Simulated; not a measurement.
Computed with an electronic-structure code on PBE0-D4/def2-TZVP structures; ΔE is electronic, products minus reactants. CBS: MP2 limit from def2 TZ/QZ plus the TZ coupled-cluster correction, frozen cores. DFT in def2-TZVPP. B3LYP here is the variant with VWN-RPA as its local correlation; programs differ in this. Each species was taken in one conformer, which may not be the lowest.

`CSB(N)F` + `CCCCO` → `NB(O)F` + `CCCCSC`  (formal exchange of groups at a B–S bond)

`CSB(N)F`:

```xyz
10

C    -0.451    1.431   -1.214
S    -1.132   -0.009   -0.356
B     0.325   -0.600    0.552
N     0.265   -1.726    1.376
F     1.490    0.054    0.435
H     0.353    1.138   -1.888
H    -1.265    1.863   -1.794
H    -0.084    2.169   -0.504
H     1.069   -2.055    1.880
H    -0.569   -2.266    1.514
```

`CCCCO`:

Z-matrix (Å, degrees):
```
C
C 1 1.519
H 1 1.093 2 111.1
H 1 1.094 2 111.1 3 -119.6
H 1 1.092 2 111.6 3 120.2
C 2 1.520 1 112.9 3 59.6
H 2 1.096 1 109.6 3 -178.2
H 2 1.096 1 109.6 3 -62.3
C 6 1.515 2 112.9 1 179.5
H 6 1.096 2 110.1 1 -58.8
H 6 1.099 2 109.3 1 57.8
O 9 1.412 6 113.3 2 177.4
H 9 1.094 6 110.0 2 59.5
H 9 1.100 6 109.8 2 -57.9
H 12 0.961 9 108.2 6 58.9
```

`NB(O)F`:

Z-matrix (Å, degrees):
```
N
B 1 1.406
H 1 1.004 2 121.1
H 1 1.003 2 124.7 3 180.0
O 2 1.363 1 125.7 3 -180.0
F 2 1.337 1 118.3 3 0.0
H 5 0.957 2 114.6 1 0.0
```

`CCCCSC`:

Z-matrix (Å, degrees):
```
C
C 1 1.518
H 1 1.094 2 111.4
H 1 1.092 2 111.5 3 120.3
H 1 1.094 2 111.1 3 -119.7
C 2 1.519 1 112.7 3 59.4
H 2 1.097 1 109.7 3 -62.3
H 2 1.094 1 110.1 3 -178.7
C 6 1.520 2 114.1 1 178.9
H 6 1.097 2 109.4 1 -60.0
H 6 1.096 2 109.6 1 55.5
S 9 1.807 6 115.7 2 -64.3
H 9 1.094 6 110.2 2 54.0
H 9 1.094 6 110.9 2 172.2
C 12 1.796 9 100.4 6 -70.0
H 15 1.090 12 106.8 9 -175.5
H 15 1.092 12 111.0 9 -57.3
H 15 1.091 12 112.1 9 65.9
```

```tsv
level	ΔE (kJ/mol)
B3LYP-D4	-97.2
PBE	-86.8
PBE0	-91.3
B3LYP	-91.6
HF/def2-TZVPP	-97.1
MP2/def2-TZVPP	-104.9
SCS-MP2/def2-TZVPP	-101.0
MP2/CBS(def2)	-107.1
```

(1) What does CCSD(T)/CBS give? (An estimate is asked.)

Largest T1 diagnostic among the species: 0.011.

Answers

(1) The calculation gave: -101.1 kJ/mol. The listed levels differ from it by 3.9, 14.3, 9.8, 9.5, 4.0, -3.8, 0.1, -6.0 kJ/mol.

From PBE to PBE0 (25 % exact exchange), in def2-TZVPP and without D4, ΔE moves by −4.5 kJ/mol. The D4 term adds −5.7 kJ/mol with B3LYP and −3.4 kJ/mol with PBE0; it sums over pairs of atoms, weighted by their polarisabilities, and B3LYP, whose exchange is more repulsive, gets the larger term.

CCSD(T)/CBS has its own doubt, a few kJ/mol and more with outer-core shells, so smaller differences from it don't rank the levels.

Wall-clock times of runs on species here (7 to 18 atoms): PBE0-D4/def2-TZVPP single point (4 runs), 1.5 to 3.4 s each on 2 to 4 threads, plus one NVIDIA H100 GPU for one of the runs; B3LYP-D4/def2-TZVPP single point (4 runs), 1.8 to 6 s each on 2 to 4 threads, plus one NVIDIA H100 GPU for one of the runs; PBE0-D4/def2-TZVP relaxation (4 runs), 12 to 42 s each on 2 to 4 threads, plus one NVIDIA H100 GPU for one of the runs; CCSD(T)/def2-TZVPP single point (4 runs), 10 s to 16 min each on 2 to 4 threads, plus one NVIDIA H100 GPU for one of the runs; PBE0-D4/def2-TZVP vibrational analysis (2 runs), 46 s to 3.7 min each on 2 to 4 threads. They ran on AMD EPYC 7R13 or Arm Neoverse V1 (where recorded). Some hosts and some GPUs were shared with other jobs. The program was a development build.
